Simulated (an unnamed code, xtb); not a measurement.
**Ligand exchange: CH6O3Si + C2H8Si → CH8O2Si2 + C2H6O**

Species: CH6O3Si `CO[SiH](O)O`, singlet; C2H8Si `CC[SiH3]`, singlet; CH8O2Si2 `CO[SiH](O)[SiH3]`, singlet; C2H6O (ethanol) `CCO`, singlet. The partners trade OH for SiH3: Si–OH and C–SiH3 bonds give way to Si–SiH3 and C–OH.

Shapes, held fixed at every level: PBE0-D4/def2-TZVP. Flexible molecules stand in one conformer, not always the lowest. Programs: unnamed code, xtb 6.7.1, xtb 6.7.1 later snapshot. The zero-point and thermal change to 298 K, harmonic and unscaled (PBE0-D4/def2-TZVP), is +2.6 kJ/mol.

(1) Estimate ΔH(298 K) of this reaction.

Answers

(1) The highest level, CCSD(T)/CBS estimate, gives ΔH(298 K) = +208.2 kJ/mol; the levels span +176.5 to +219.7. The column of differences is taken from that level and isn't an error. No measured value is set beside it here. The CBS estimate extrapolates MP2 from def2-TZVPP and def2-QZVPP and adds CCSD(T) − MP2 in the triple-zeta set, cores frozen.

```json
{"level": "GFN2-xTB", "kind": "semi-empirical", "ΔH(298 K) (kJ/mol)": "+176.5", "less CCSD(T)/CBS estimate": "-31.7"}
{"level": "HF/def2-TZVPP", "kind": "Hartree–Fock", "ΔH(298 K) (kJ/mol)": "+214.8", "less CCSD(T)/CBS estimate": "+6.6"}
{"level": "PBE0-D4/def2-TZVPP", "kind": "global hybrid", "ΔH(298 K) (kJ/mol)": "+190.5", "less CCSD(T)/CBS estimate": "-17.7"}
{"level": "r2SCAN0-D4/def2-TZVPP", "kind": "global hybrid", "ΔH(298 K) (kJ/mol)": "+207.4", "less CCSD(T)/CBS estimate": "-0.8"}
{"level": "B2PLYP/def2-TZVPP", "kind": "double hybrid", "ΔH(298 K) (kJ/mol)": "+206.4", "less CCSD(T)/CBS estimate": "-1.8"}
{"level": "MP2/def2-SVP", "kind": "perturbation theory", "ΔH(298 K) (kJ/mol)": "+199.8", "less CCSD(T)/CBS estimate": "-8.4"}
{"level": "MP2/def2-TZVPP", "kind": "perturbation theory", "ΔH(298 K) (kJ/mol)": "+219.7", "less CCSD(T)/CBS estimate": "+11.5"}
{"level": "CCSD(T)/def2-TZVPP", "kind": "coupled cluster or CI", "ΔH(298 K) (kJ/mol)": "+206.0", "less CCSD(T)/CBS estimate": "-2.2"}
{"level": "CCSD(T)/CBS estimate", "kind": "coupled cluster or CI", "ΔH(298 K) (kJ/mol)": "+208.2", "less CCSD(T)/CBS estimate": "0.0"}
```

Time and hardware: wall time on various Arm Neoverse and Intel Xeon processors (where recorded). For example: CCSD(T)/def2-SVP single point in the unnamed code (4 runs, 9 to 13 atoms), 2 to 9.5 s each on 2 to 4 threads; r2SCAN0-D4/def2-TZVPP single point in the unnamed code (4 runs, 9 to 13 atoms), 3.4 to 9 s each on 2 to 4 threads; PBE0-D4/def2-TZVP vibrational analysis in the unnamed code (4 runs, 9 to 13 atoms), 63 s to 4.1 min each on 2 to 4 threads. Each time covers all that its run computed. Some hosts were shared with other jobs. The unnamed code was a development build.
